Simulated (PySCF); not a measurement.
PySCF input (BP86/def2-TZVPD):

```python
from pyscf import gto, scf, dft

mol = gto.M(
    atom='''
    Ga    0.00000000    0.00000000    0.00000000
    F    -0.00000000   -0.00000000   -1.67033807
    F     0.00000000    0.00000000    1.67033807
    ''',
    basis='def2-tzvpd',
    charge=1,
    spin=0,
    verbose=4,
)

mf = dft.RKS(mol, xc='bp86').density_fit(auxbasis='def2-universal-jkfit')
mf.grids.level = 3
mf.conv_tol = 1e-9
mf.max_cycle = 100
mf.max_memory = 1500
mf.kernel()
if not mf.converged:
    mf = mf.newton()
    mf.kernel(mf.make_rdm1())
mf.analyze()
```

End of the output:

```
Extra cycle  E= -2124.60123397905  delta_E= 1.82e-12  |g|= 7.25e-07  |ddm|= 7.36e-07
converged SCF energy = -2124.60123397905
**** SCF Summaries ****
Total Energy =                       -2124.601233979054086
Nuclear Repulsion Energy =             189.609855887209790
One-electron Energy =                -3325.022199845562682
Two-electron Energy =                 1010.811109979298521
Two-electron Coulomb Energy =         1106.794045156467519
DFT Exchange-Correlation Energy =      -95.982935177168955
HOMO-LUMO gap [eV] =                     5.404933007956286
**** MO energy ****
MO #1   energy= -371.436986053876  occ= 2
MO #2   energy= -45.7294067455313  occ= 2
MO #3   energy= -40.5730071297018  occ= 2
MO #4   energy= -40.5730071297017  occ= 2
MO #5   energy= -40.5671029978604  occ= 2
MO #6   energy= -24.5702357635901  occ= 2
MO #7   energy= -24.5702268317415  occ= 2
MO #8   energy= -5.65173733990235  occ= 2
MO #9   energy= -3.98217902655672  occ= 2
MO #10  energy= -3.98217902655671  occ= 2
MO #11  energy= -3.96924037118307  occ= 2
MO #12  energy= -1.37855336045415  occ= 2
MO #13  energy= -1.35469387734817  occ= 2
MO #14  energy= -1.11655921311542  occ= 2
MO #15  energy= -1.11655918459432  occ= 2
MO #16  energy= -1.11013938957873  occ= 2
MO #17  energy= -1.11013938957872  occ= 2
MO #18  energy= -1.09290128360846  occ= 2
MO #19  energy= -0.735988071529754 occ= 2
MO #20  energy= -0.698860971140304 occ= 2
MO #21  energy= -0.6541178309359   occ= 2
MO #22  energy= -0.65411783093586  occ= 2
MO #23  energy= -0.635475519063988 occ= 2
MO #24  energy= -0.635475519063967 occ= 2
MO #25  energy= -0.436847892967165 occ= 0
MO #26  energy= -0.321653248195922 occ= 0
MO #27  energy= -0.321653248195897 occ= 0
MO #28  energy= -0.148833563861397 occ= 0
MO #29  energy= -0.134045374418455 occ= 0
MO #30  energy= -0.0974123567296162 occ= 0
MO #31  energy= -0.097412295087712 occ= 0
MO #32  energy= -0.0682431180021871 occ= 0
MO #33  energy= -0.0682431180021568 occ= 0
MO #34  energy= -0.0592828350891116 occ= 0
MO #35  energy= -0.0519126669695723 occ= 0
MO #36  energy= -0.0519126669695563 occ= 0
MO #37  energy= -0.0259032160410298 occ= 0
MO #38  energy= 0.0582197835726189 occ= 0
MO #39  energy= 0.0582198783214749 occ= 0
MO #40  energy= 0.0629635861686964 occ= 0
MO #41  energy= 0.0756089825021126 occ= 0
MO #42  energy= 0.0756089825021356 occ= 0
MO #43  energy= 0.0844473419346738 occ= 0
MO #44  energy= 0.084447341934762  occ= 0
MO #45  energy= 0.101538156674491  occ= 0
MO #46  energy= 0.104676657855752  occ= 0
MO #47  energy= 0.110960372417645  occ= 0
MO #48  energy= 0.110960372417738  occ= 0
MO #49  energy= 0.149323997840564  occ= 0
MO #50  energy= 0.207713936981044  occ= 0
MO #51  energy= 0.207713975539475  occ= 0
MO #52  energy= 0.214951375532775  occ= 0
MO #53  energy= 0.354729253270477  occ= 0
MO #54  energy= 0.358084984963557  occ= 0
MO #55  energy= 0.358085062892286  occ= 0
MO #56  energy= 0.432647057802854  occ= 0
MO #57  energy= 0.432647057802894  occ= 0
MO #58  energy= 0.435127302567126  occ= 0
MO #59  energy= 0.439458153793852  occ= 0
MO #60  energy= 0.439458153793963  occ= 0
MO #61  energy= 0.522415270493701  occ= 0
MO #62  energy= 0.522415270493785  occ= 0
MO #63  energy= 0.594409675266242  occ= 0
MO #64  energy= 0.594409675266279  occ= 0
MO #65  energy= 0.595172726123652  occ= 0
MO #66  energy= 0.595172766681995  occ= 0
MO #67  energy= 0.62246968036956   occ= 0
MO #68  energy= 0.622469680369636  occ= 0
MO #69  energy= 0.65761648741146   occ= 0
MO #70  energy= 0.742812529323012  occ= 0
MO #71  energy= 0.780496655199336  occ= 0
MO #72  energy= 0.780496784886787  occ= 0
MO #73  energy= 0.862594340929034  occ= 0
MO #74  energy= 0.881636885360858  occ= 0
MO #75  energy= 0.908647474216585  occ= 0
MO #76  energy= 0.908647474216621  occ= 0
MO #77  energy= 0.937558582713949  occ= 0
MO #78  energy= 0.937558582714021  occ= 0
MO #79  energy= 0.941432730183998  occ= 0
MO #80  energy= 1.02459783562225   occ= 0
MO #81  energy= 1.33172155104825   occ= 0
MO #82  energy= 1.72423708268912   occ= 0
MO #83  energy= 1.88301992374582   occ= 0
MO #84  energy= 1.88302185767649   occ= 0
MO #85  energy= 1.88317142673392   occ= 0
MO #86  energy= 1.88317252802312   occ= 0
MO #87  energy= 1.94130144186752   occ= 0
MO #88  energy= 1.94130144186758   occ= 0
MO #89  energy= 1.97926148178833   occ= 0
MO #90  energy= 1.97926265891017   occ= 0
MO #91  energy= 2.08467575033225   occ= 0
MO #92  energy= 2.0846757503323    occ= 0
MO #93  energy= 2.21517860061151   occ= 0
MO #94  energy= 2.21517860061153   occ= 0
MO #95  energy= 2.28751957641504   occ= 0
MO #96  energy= 2.64970600531456   occ= 0
MO #97  energy= 2.90943781754475   occ= 0
MO #98  energy= 2.90943781754478   occ= 0
MO #99  energy= 3.04907320227183   occ= 0
MO #100 energy= 3.04907320227185   occ= 0
MO #101 energy= 3.15985265859417   occ= 0
MO #102 energy= 3.15985265859421   occ= 0
MO #103 energy= 3.40308837180886   occ= 0
MO #104 energy= 3.4779277385384    occ= 0
MO #105 energy= 3.85427848649393   occ= 0
MO #106 energy= 3.88343309824648   occ= 0
MO #107 energy= 4.96132715086799   occ= 0
[...]
```
